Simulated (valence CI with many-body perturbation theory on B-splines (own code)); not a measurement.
## Db²²⁺: one-electron terms

Method: configuration interaction combined with many-body perturbation theory (CI+MBPT): five valence electrons over a frozen Dirac-Fock core [Xe] 4f14 5d10, radial functions for each j: 7 s, 7 p, 7 d, 7 f, 4 g, 2 h, with the one-electron correlation potential Σ1, the two-electron term Σ2, the three-electron term Σ3, Breit, model QED; selected CI, second order for the rest, scaled by the run's own slope (own B-spline code, finite nucleus).

No measured levels were compared; by estimate terms of the open shell hold to a few per cent of their energy, and close levels can change places; configurations with another count of f electrons can be misplaced by thousands of cm⁻¹. Core correlation moves these levels by up to 13000 cm⁻¹, and in measured spectra 5 to 20 % of such shifts remained as error; rates that hang on mixing are uncertain with them. Among the levels kept, up to 390 cm⁻¹ of a level comes from second order outside the variational space, and about a tenth of that is noise between levels of different J, which matters for small intervals. The start configuration was taken from a lighter ion of the sequence.

These are the spectroscopic orbitals of the CI (the correlating ones are not listed), shaped by the core and the other valence electrons. h is the expectation value of the core's Dirac-Fock operator, without the valence repulsion; Σ1 is computed up to l = 3 at one energy for each symmetry, that of its lowest orbital but kept below the first core excitation, so for empty shells it is not the orbital's own correlation shift; Breit and QED include the response of the core.

| Orbital | h (hartree) | Σ1 (cm⁻¹) | Breit (cm⁻¹) | QED (cm⁻¹) | ⟨r⟩ (bohr) |
| --- | --- | --- | --- | --- | --- |
| 6s1/2 | -23.084 | -25176 | 4165 | 3616 | 0.9396 |
| 7s1/2 | -14.483 | -8093 | 2052 | 1745 | 1.501 |
| 8s1/2 | -9.9796 | -3792 | 1099 | 948 | 2.203 |
| 6p1/2 | -21.547 | -25444 | 6405 | 558 | 0.9753 |
| 7p1/2 | -13.681 | -8132 | 3100 | 267 | 1.565 |
| 8p1/2 | -9.5152 | -3917 | 1695 | 151 | 2.283 |
| 6p3/2 | -19.555 | -22016 | 2477 | 600 | 1.084 |
| 7p3/2 | -12.688 | -7610 | 1282 | 309 | 1.694 |
| 8p3/2 | -8.938 | -3759 | 888 | 179 | 2.436 |
| 6d3/2 | -17.239 | -16035 | 1759 | -169 | 1.172 |
| 7d3/2 | -11.436 | -6405 | 951 | -87.7 | 1.825 |
| 8d3/2 | -8.1858 | -3399 | 575 | -52.1 | 2.606 |
| 6d5/2 | -16.895 | -14552 | 1023 | -48.9 | 1.200 |
| 7d5/2 | -11.254 | -5976 | 564 | -24.4 | 1.857 |
| 8d5/2 | -8.0764 | -3208 | 357 | -14.2 | 2.644 |
| 5f5/2 | -23.12 | -23209 | 349 | -577 | 0.7121 |
| 6f5/2 | -14.097 | -9743 | 294 | -196 | 1.339 |
| 5f7/2 | -22.921 | -22022 | -664 | -426 | 0.7217 |
| 6f7/2 | -14.005 | -9613 | -87.8 | -140 | 1.350 |
| 5g7/2 | -16.536 |  | -888 | -197 | 0.8635 |
| 5g9/2 | -16.522 |  | -1162 | -171 | 0.8662 |

Among the shells of the start configuration 5f3 6s2, Σ1 is largest in size for 6s1/2, where it is 0.50 % of h.

Lowest root of each symmetry, sizes in configuration state functions:

```
   J  Parity  Roots  Reference  Variational  Second order  Change by selected CI (cm⁻¹)  Change by second order (cm⁻¹)
 1/2    even      2         44        28443        720728                        -11415                            -48
 3/2    even      3         82        30176       1424211                        -13225                            -83
 5/2    even      3        106        29264       2072309                        -13411                           -156
 7/2    even      3        113        29050       2297718                        -10804                           -129
 9/2    even      3        107        28865       2283469                        -11522                           -157
11/2    even      2         87        28234       2226453                        -10306                           -248
13/2    even      2         64        29486       1988338                        -10483                           -232
15/2    even      1         43        29284       1521329                        -11054                           -159
17/2    even      1         25        30304       1077304                        -11690                            -87
 1/2     odd      2         19        30025       1056295                        -20703                            -53
 3/2     odd      6         38        34310       2498963                        -19537                           -140
 5/2     odd      7         47        33833       3393746                        -20389                           -240
 7/2     odd      7         49        32166       3390084                        -18775                           -310
 9/2     odd      8         47        34839       3831932                        -17796                           -224
11/2     odd      5         40        31641       3562034                        -17533                           -247
13/2     odd      3         28        30068       2475872                        -17972                           -180
15/2     odd      3         21        33515       2314635                        -18423                           -113
17/2     odd      1         10        22922       1307979                        -19148                            -65
```

Cost: the run behind this took 24 min on one thread of Intel Xeon at 2.3 GHz. The host was shared with other jobs.
